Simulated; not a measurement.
Isolated molecules relaxed with PBE0-D4/def2-TZVP; ΔE leaves out vibrations. CCSD(T)/CBS adds triple-zeta CCSD(T) − MP2 to the extrapolated MP2 energy (def2 sets, frozen cores). This one scheme is used for every species. DFT in def2-TZVPP. B3LYP here is the variant with VWN-RPA as its local correlation; programs differ in this. For Ge outer-core shells are correlated without core-valence functions, which leaves a few kJ/mol of doubt a bond. Scalar relativity is left out up to krypton. One conformer a species, not always the lowest.

Reaction (ligand exchange at the Si–C bond): `ClC[SiH2][GeH3]` + CH₃SH → `CS[SiH2][GeH3]` + `CCl`

Problem. Is it downhill or uphill in electronic energy at CCSD(T)/CBS, and by how much? (Best estimate.)

Solution. The calculation gave: Downhill: ΔE = -66.5 kJ/mol.

Problem. What do these levels give: PBE0-D4, B3LYP-D4, ωB97X-V, ωB97M-V, B2PLYP, r2SCAN, PBE0, B3LYP, HF/def2-TZVPP, MP2/def2-TZVPP, SCS-MP2/def2-TZVPP, MP2/CBS(def2)? (An estimate is asked.)

Solution. The program gave: PBE0-D4 -69.5, B3LYP-D4 -67.4, ωB97X-V -64.7, ωB97M-V -64.0, B2PLYP -66.3, r2SCAN -69.4, PBE0 -68.5, B3LYP -65.7, HF/def2-TZVPP -66.5, MP2/def2-TZVPP -67.5, SCS-MP2/def2-TZVPP -65.3, MP2/CBS(def2) -70.6 kJ/mol.

Largest T1 diagnostic among the species: 0.012.

Wall-clock times of runs on species here (5 to 12 atoms): PBE0-D4/def2-TZVPP single point (4 runs), 0.35 to 4.4 s each; CCSD(T)/def2-TZVPP single point (4 runs), 1.4 s to 3.8 min each. They ran on 2 to 4 threads of Arm Neoverse V1 or Intel Xeon 6975P-C (where recorded). Some hosts were shared, and the program was a development build.
